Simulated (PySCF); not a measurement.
CH₂F, charge +1, singlet, at a GFN2-xTB geometry (a state made from the parent by changing its charge), with bond 3-1 at 1.3 times its length. Base run: PBE/def2-SV(P) (PySCF).

Geometry (Å):
```xyz
4

C     -0.5860     0.0509    -0.0033
F      0.6359    -0.0553     0.0036
H     -1.3694    -1.1589    -0.0020
H     -1.0190     1.0716    -0.0102
```
Charge +1, spin multiplicity 1.
All else is at PySCF's defaults.
Base energy -138.44540 Eh.

Variants of this job, named by their change:

```csv
change,ΔE vs base (mEh),SCF cycles,outcome
base,0.000,9,converged
DIIS = ADIIS,0.000,18,converged
level_shift = 0.3 (with mf.max_cycle = 100),0.000,14,converged
conv_tol = 1e-6,0.000,7,converged
init_guess = vsap,0.000,9,converged
level_shift = 0.1 (with mf.max_cycle = 100),0.000,9,converged
diis = off (with mf.max_cycle = 100),-,100,not converged
diis = off; damp = 0.6 (with mf.diis_start_cycle = 200; with mf.max_cycle = 150),0.000,16,converged
init_guess = 1e,0.000,13,converged
DIIS = EDIIS,-,50,not converged
init_guess = atom,0.000,8,converged
diis = off; damp = 0.3 (with mf.diis_start_cycle = 200; with mf.max_cycle = 150),-,150,not converged
conv_tol = 1e-12,0.000,10,converged
```
